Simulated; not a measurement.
C8H10O, SMILES `CCOc1ccccc1`, relaxed with RKS PBE-D4/def2-SVP in the Gaussian-basis code of the program from a rough embedded geometry. The force threshold is 0.03 eV/Å; the program also tests the step.

The species carries charge 0 and has multiplicity 1.

Start:

```xyz
19

C    -1.709   -2.601   -1.375
C    -1.406   -1.242   -0.716
O     0.027   -1.075   -0.541
C     0.377    0.020    0.083
C     1.805    0.168    0.203
C     2.384    1.306    0.810
C     1.537    2.341    1.237
C     0.160    2.226    1.085
C    -0.400    1.141    0.529
H    -1.257   -3.389   -0.722
H    -1.119   -2.634   -2.315
H    -2.723   -2.771   -1.512
H    -1.869   -1.209    0.247
H    -1.774   -0.434   -1.355
H     2.436   -0.626   -0.119
H     3.462    1.373    0.957
H     2.004    3.223    1.700
H    -0.451    3.086    1.420
H    -1.484    1.097    0.383
```

```json
{"step": "1", "energy (eV)": "-10485.0107", "largest force (eV/Å)": "3.803", "largest move (Å)": "0.000"}
{"step": "2", "energy (eV)": "-10485.4530", "largest force (eV/Å)": "1.243", "largest move (Å)": "0.083"}
{"step": "3", "energy (eV)": "-10485.5365", "largest force (eV/Å)": "0.347", "largest move (Å)": "0.054"}
{"step": "4", "energy (eV)": "-10485.5446", "largest force (eV/Å)": "0.115", "largest move (Å)": "0.018"}
{"step": "5", "energy (eV)": "-10485.5454", "largest force (eV/Å)": "0.037", "largest move (Å)": "0.005"}
{"step": "6", "energy (eV)": "-10485.5454", "largest force (eV/Å)": "0.005", "largest move (Å)": "0.004"}
```

End:

```xyz
19

C    -1.644   -2.600   -1.364
C    -1.421   -1.247   -0.714
O    -0.020   -1.076   -0.527
C     0.430    0.068    0.059
C     1.829    0.169    0.223
C     2.387    1.305    0.816
C     1.565    2.360    1.255
C     0.178    2.257    1.091
C    -0.400    1.122    0.497
H    -1.254   -3.413   -0.719
H    -1.125   -2.656   -2.341
H    -2.725   -2.774   -1.531
H    -1.948   -1.186    0.267
H    -1.824   -0.427   -1.354
H     2.454   -0.666   -0.127
H     3.479    1.369    0.937
H     2.007    3.253    1.722
H    -0.478    3.074    1.430
H    -1.490    1.069    0.380
```

It took 9 s on 2 threads of an AMD EPYC 7R13 on a shared host and a share of an NVIDIA H100 80 GB, with 0.86 GiB of host memory at the peak.
